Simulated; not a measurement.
HfCp2Br2 (C₁₀H₁₀Br₂Hf). Total charge 0; triplet. Geometry PBE-D4/def2-SVP, that of the neutral singlet; atoms count from 1.

Cartesian coordinates in Å:
```
Hf 0.130 -0.488 -0.470
C 0.908 1.743 0.418
C 0.976 1.837 -1.001
C 2.006 0.952 -1.452
C 2.560 0.306 -0.317
C 1.866 0.773 0.843
H 0.242 2.320 1.070
H 0.354 2.477 -1.640
H 2.292 0.779 -2.495
H 3.352 -0.450 -0.330
H 2.062 0.463 1.878
C -1.232 -0.198 1.624
C -1.253 -1.595 1.361
C -1.970 -1.807 0.145
C -2.419 -0.541 -0.328
C -1.950 0.460 0.570
H -0.768 0.286 2.492
H -0.775 -2.372 1.967
H -2.128 -2.773 -0.350
H -2.992 -0.364 -1.245
H -2.139 1.537 0.486
Br -0.502 -0.608 -2.971
Br 1.381 -2.738 -0.254
```

In the def2 sets Hf takes a core potential; there is no spin–orbit coupling. At PBE0-D4/def2-SVP a singlet of charge 0 lies 3.59 eV below the triplet at the same geometry.

**Question.** Estimate the Mulliken populations from the PBE0/def2-SVP orbitals of the program.

**Answer.** 
| atom | charge (e) | spin (α − β) | d electrons |
| --- | --- | --- | --- |
| Hf1 | 0.53 | 0.68 | 2.52 |
| C2 | -0.08 | 0.17 | – |
| C3 | -0.11 | 0.02 | – |
| C4 | -0.06 | 0.20 | – |
| C5 | -0.04 | 0.05 | – |
| C6 | -0.12 | 0.03 | – |
| H7 | 0.07 | -0.01 | – |
| H8 | 0.08 | 0.00 | – |
| H9 | 0.10 | -0.01 | – |
| H10 | 0.09 | 0.00 | – |
| H11 | 0.08 | 0.00 | – |
| C12 | -0.09 | 0.08 | – |
| C13 | -0.07 | -0.01 | – |
| C14 | -0.07 | 0.32 | – |
| C15 | -0.06 | -0.01 | – |
| C16 | -0.10 | 0.05 | – |
| H17 | 0.07 | 0.00 | – |
| H18 | 0.09 | 0.00 | – |
| H19 | 0.10 | -0.02 | – |
| H20 | 0.09 | 0.00 | – |
| H21 | 0.08 | 0.00 | – |
| Br22 | -0.28 | 0.23 | – |
| Br23 | -0.28 | 0.22 | – |
Mulliken values and Mayer orders depend strongly on the basis.

**Question.** Where does the spin sit?

**Answer.** Summed by element: Hf 0.68, C 0.91, H -0.05, Br 0.45, of 2 unpaired in all. Largest on single atoms: Hf1 0.68, C14 0.32, Br22 0.23.

**Question.** And the Mayer bond orders between bonded heavy atoms (over 0.3)?

**Answer.** Hf1–C2 0.31 (2.52 Å); Hf1–C3 0.33 (2.53 Å); Hf1–C13 0.30 (2.55 Å); Hf1–C14 0.30 (2.55 Å); Hf1–Br22 0.92 (2.58 Å); Hf1–Br23 0.92 (2.58 Å); C2–C3 1.17 (1.42 Å); C2–C6 1.12 (1.43 Å); C3–C4 1.20 (1.43 Å); C4–C5 1.16 (1.42 Å); C5–C6 1.28 (1.43 Å); C12–C13 1.27 (1.42 Å); C12–C16 1.11 (1.43 Å); C13–C14 1.14 (1.43 Å); C14–C15 1.13 (1.42 Å); C15–C16 1.30 (1.42 Å).
